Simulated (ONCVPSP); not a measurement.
# Before and after: ONCV potential for Th

```
Element                 : thorium
Generator               : ONCVPSP 4.0.1
Type                    : optimised norm-conserving Vanderbilt (ONCV)
Functional              : PBE
Relativity              : scalar-relativistic
Frozen core             : [Xe] 4f14 5d10
Valence charge          : 12
Reference configuration : 6s2 6p6 6d2 7s2
Partial waves           : 6s+7s: rc 2.45 bohr, ncon 4, nbas 7, qcut 6.1 1/bohr, 3 projectors, debl 2.2 Ha; 6p: rc 3.20 bohr, ncon 3, nbas 7, qcut 5.3 1/bohr, 1 projector; 6d: rc 3.35 bohr, ncon 4, nbas 8, qcut 3.8 1/bohr, 3 projectors, debl 3.5 Ha; f scattering state at 0.2 Ha: rc 3.55 bohr, ncon 3, nbas 7, qcut 2.9 1/bohr, 2 projectors, debl 1.6 Ha
Local potential         : polynomial inside 2.35 bohr (lpopt 2, dvloc0 1 Ha)
Core correction         : Teter function, fcfact 4.5, rcfact 1.65
```

In the f channel the program set the typed energies aside and used -0.140, 1.460 Ha.

Change: local potential polynomial inside 2.35 bohr (lpopt 2, dvloc0 6.5 Ha).

Cutoffs: the cutoffs (Ha) at which the residual kinetic energy of the hardest occupied pseudo-wave falls to 1 and 0.1 mHa per electron; they do not see the model core or the augmentation charge, which bear on the density cutoff. Errors are all-electron minus pseudo energies relative to the spin-unpolarised reference configuration.

Predict the effect on cutoff, ghosts and configuration errors.

The potential gets neither clearly harder nor softer (11 Ha and 13 Ha → 11 Ha and 13 Ha); the bound ghost in s disappears; of the 4 tests that both files solve, the error grows in 1 and shrinks in 0 by more than 15 % and 0.3 meV (median size 61.9 → 64.5 meV); the range in which the d phases agree narrows (upper end at the end of the scan → 1.0). In the separable form a ghost depends on how the local part lies against the semilocal potential of the channel, so the choice of the local part can create or remove one.

| quantity | base | changed |
| --- | --- | --- |
| cutoff, loose | 11 Ha | 11 Ha |
| cutoff, tight | 13 Ha | 13 Ha |
| bound ghosts | s | none |
| GHOST(+) flags under 300 eV | none | s at 243.5 eV |
| error for 6s2 6p6 6d2 7s1, meV [ΔE 6.89 eV] | -6.8 | -6.8 |
| error for 6s2 6p6 6d2 7s0, meV [ΔE 19.07 eV] | -38 | -38 |
| error for 6s2 6p6 6d1 7s0, meV [ΔE 37.89 eV] | -86 | -91 |
| error for 6s2 6p6 6d2 7s0 7p2, meV [ΔE 6.69 eV] | +96 | -147 |
| s: phases at 2.49 bohr within 0.05 rad from the reference energy up to (Ha; the scan ends near 5) | to the end of the scan | to the end of the scan |
| p: phases at 3.25 bohr within 0.05 rad from the reference energy up to (Ha; the scan ends near 5) | 0.0 | -0.0 |
| d: phases at 3.39 bohr within 0.05 rad from the reference energy up to (Ha; the scan ends near 5) | to the end of the scan | 1.0 |
| f: phases at 3.60 bohr within 0.05 rad from the reference energy up to (Ha; the scan ends near 5) | 0.0 | 0.0 |
| rms error of d²Exc/dni dnj with the model core, mHa | 2.68 | 2.68 |

Base: The cutoffs count occupied waves only; projector 2 of the f channel, the hardest unoccupied one, needs 36 Ha at the loose tolerance. Changed file: The cutoffs count occupied waves only; projector 2 of the f channel, the hardest unoccupied one, needs 36 Ha at the loose tolerance. A true bound ghost makes a file unfit for plane-wave use even where its test errors are small: the radial tests pick states by their node count and pass the ghost by.

Of two timed runs behind this, the shorter took 6.7 s of wall time and the longer 6.8 s, on one thread (processor not recorded).
